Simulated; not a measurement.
Rg0.4+, 110.6 electrons, occupied as [Rn] 5f14 6d(up 5, down 4.6) 7s1 (fractional occupations, a model configuration).

Method: scalar-relativistic Kohn-Sham, r2SCAN, spin-polarised, spherical densities, finite nucleus; open shells are filled with parallel spins first (spin-orbit coupling, left out, can overturn this in heavy ions); meta-GGA in the generalised Kohn-Sham scheme; Fermi nuclear charge, rms radius 6.05 fm (estimated from 0.836 A^(1/3) + 0.57 fm); computed with a radial shooting solver on a logarithmic mesh with Libxc functionals.

Energy parts (eV):
part                       energy
total                 -1245926.58
kinetic                1635950.06
electron-nucleus      -3308777.93
Hartree                 445141.09
exchange-correlation    -18239.81

Orbitals (lengths in bohr, moments of r in powers of bohr; <r^-3> diverges for s and p1/2; r(max) is where P^2 peaks):
[
 {"orbital": "1s up", "occ.": "1", "eigenvalue (eV)": "-187671.3", "<1/r>": "182.8", "r(max)": "0.005400", "<r^-3>": "-", "<r^2>": "0.0001452"},
 {"orbital": "1s down", "occ.": "1", "eigenvalue (eV)": "-187671.3", "<1/r>": "182.8", "r(max)": "0.005400", "<r^-3>": "-", "<r^2>": "0.0001452"},
 {"orbital": "2s up", "occ.": "1", "eigenvalue (eV)": "-38074.60", "<1/r>": "43.18", "r(max)": "0.03491", "<r^-3>": "-", "<r^2>": "0.002113"},
 {"orbital": "2s down", "occ.": "1", "eigenvalue (eV)": "-38074.57", "<1/r>": "43.18", "r(max)": "0.03491", "<r^-3>": "-", "<r^2>": "0.002113"},
 {"orbital": "2p up", "occ.": "3", "eigenvalue (eV)": "-28793.81", "<1/r>": "30.99", "r(max)": "0.03223", "<r^-3>": "111200", "<r^2>": "0.002181"},
 {"orbital": "2p down", "occ.": "3", "eigenvalue (eV)": "-28793.79", "<1/r>": "30.99", "r(max)": "0.03223", "<r^-3>": "111200", "<r^2>": "0.002181"},
 {"orbital": "3s up", "occ.": "1", "eigenvalue (eV)": "-10194.30", "<1/r>": "15.42", "r(max)": "0.1009", "<r^-3>": "-", "<r^2>": "0.01373"},
 {"orbital": "3s down", "occ.": "1", "eigenvalue (eV)": "-10194.28", "<1/r>": "15.42", "r(max)": "0.1009", "<r^-3>": "-", "<r^2>": "0.01373"},
 {"orbital": "3p up", "occ.": "3", "eigenvalue (eV)": "-7709.710", "<1/r>": "12.13", "r(max)": "0.1092", "<r^-3>": "29210", "<r^2>": "0.01639"},
 {"orbital": "3p down", "occ.": "3", "eigenvalue (eV)": "-7709.696", "<1/r>": "12.13", "r(max)": "0.1092", "<r^-3>": "29210", "<r^2>": "0.01639"},
 {"orbital": "3d up", "occ.": "5", "eigenvalue (eV)": "-6166.984", "<1/r>": "10.92", "r(max)": "0.09054", "<r^-3>": "2590", "<r^2>": "0.01400"},
 {"orbital": "3d down", "occ.": "5", "eigenvalue (eV)": "-6166.964", "<1/r>": "10.92", "r(max)": "0.09054", "<r^-3>": "2590", "<r^2>": "0.01400"},
 {"orbital": "4s up", "occ.": "1", "eigenvalue (eV)": "-2902.276", "<1/r>": "6.737", "r(max)": "0.2238", "<r^-3>": "-", "<r^2>": "0.06138"},
 {"orbital": "4s down", "occ.": "1", "eigenvalue (eV)": "-2902.244", "<1/r>": "6.737", "r(max)": "0.2238", "<r^-3>": "-", "<r^2>": "0.06138"},
 {"orbital": "4p up", "occ.": "3", "eigenvalue (eV)": "-2096.666", "<1/r>": "5.512", "r(max)": "0.2496", "<r^-3>": "8457", "<r^2>": "0.07726"},
 {"orbital": "4p down", "occ.": "3", "eigenvalue (eV)": "-2096.635", "<1/r>": "5.512", "r(max)": "0.2496", "<r^-3>": "8457", "<r^2>": "0.07726"},
 {"orbital": "4d up", "occ.": "5", "eigenvalue (eV)": "-1506.987", "<1/r>": "4.929", "r(max)": "0.2524", "<r^-3>": "707.1", "<r^2>": "0.08346"},
 {"orbital": "4d down", "occ.": "5", "eigenvalue (eV)": "-1506.951", "<1/r>": "4.929", "r(max)": "0.2524", "<r^-3>": "707.1", "<r^2>": "0.08346"},
 {"orbital": "4f up", "occ.": "7", "eigenvalue (eV)": "-956.0668", "<1/r>": "4.565", "r(max)": "0.2133", "<r^-3>": "165.4", "<r^2>": "0.07580"},
 {"orbital": "4f down", "occ.": "7", "eigenvalue (eV)": "-956.0335", "<1/r>": "4.565", "r(max)": "0.2133", "<r^-3>": "165.4", "<r^2>": "0.07580"},
 {"orbital": "5s up", "occ.": "1", "eigenvalue (eV)": "-743.8104", "<1/r>": "3.167", "r(max)": "0.4478", "<r^-3>": "-", "<r^2>": "0.2395"},
 {"orbital": "5s down", "occ.": "1", "eigenvalue (eV)": "-743.7537", "<1/r>": "3.167", "r(max)": "0.4479", "<r^-3>": "-", "<r^2>": "0.2395"},
 {"orbital": "5p up", "occ.": "3", "eigenvalue (eV)": "-478.6968", "<1/r>": "2.604", "r(max)": "0.5113", "<r^-3>": "2362", "<r^2>": "0.3195"},
 {"orbital": "5p down", "occ.": "3", "eigenvalue (eV)": "-478.6422", "<1/r>": "2.604", "r(max)": "0.5113", "<r^-3>": "2363", "<r^2>": "0.3195"},
 {"orbital": "5d up", "occ.": "5", "eigenvalue (eV)": "-264.7733", "<1/r>": "2.225", "r(max)": "0.5623", "<r^-3>": "174.8", "<r^2>": "0.4114"},
 {"orbital": "5d down", "occ.": "5", "eigenvalue (eV)": "-264.7053", "<1/r>": "2.225", "r(max)": "0.5623", "<r^-3>": "174.8", "<r^2>": "0.4114"},
 {"orbital": "6s up", "occ.": "1", "eigenvalue (eV)": "-131.6513", "<1/r>": "1.432", "r(max)": "0.8934", "<r^-3>": "-", "<r^2>": "1.017"},
 {"orbital": "6s down", "occ.": "1", "eigenvalue (eV)": "-131.5401", "<1/r>": "1.432", "r(max)": "0.8935", "<r^-3>": "-", "<r^2>": "1.016"},
 {"orbital": "5f up", "occ.": "7", "eigenvalue (eV)": "-68.1417", "<1/r>": "1.780", "r(max)": "0.6248", "<r^-3>": "29.30", "<r^2>": "0.6215"},
 {"orbital": "5f down", "occ.": "7", "eigenvalue (eV)": "-68.0493", "<1/r>": "1.780", "r(max)": "0.6248", "<r^-3>": "29.31", "<r^2>": "0.6207"},
 {"orbital": "6p up", "occ.": "3", "eigenvalue (eV)": "-61.5867", "<1/r>": "1.091", "r(max)": "1.086", "<r^-3>": "451.2", "<r^2>": "1.626"},
 {"orbital": "6p down", "occ.": "3", "eigenvalue (eV)": "-61.3335", "<1/r>": "1.095", "r(max)": "1.086", "<r^-3>": "454.2", "<r^2>": "1.612"},
 {"orbital": "7s up", "occ.": "1", "eigenvalue (eV)": "-12.5145", "<1/r>": "0.5150", "r(max)": "2.132", "<r^-3>": "-", "<r^2>": "6.885"},
 {"orbital": "7s down", "occ.": "0", "eigenvalue (eV)": "-11.0079", "<1/r>": "0.5105", "r(max)": "2.130", "<r^-3>": "-", "<r^2>": "7.107"},
 {"orbital": "6d up", "occ.": "5", "eigenvalue (eV)": "-10.6961", "<1/r>": "0.7145", "r(max)": "1.441", "<r^-3>": "17.25", "<r^2>": "3.866"},
 {"orbital": "6d down", "occ.": "4.6", "eigenvalue (eV)": "-9.8730", "<1/r>": "0.7235", "r(max)": "1.429", "<r^-3>": "17.85", "<r^2>": "3.794"}
]

The highest occupied level is 6d down at -9.873 eV. The configuration is held as typed, so some empty levels lie below it. The density falls to 0.001 e/bohr^3 at r = 4.19 bohr. Spin moment in Bohr magnetons: 1.4. The electron density at the nucleus is 3.695e+07 e/bohr^3 (large components only).

The run behind this took 0.34 s of wall time on one thread (processor not recorded).
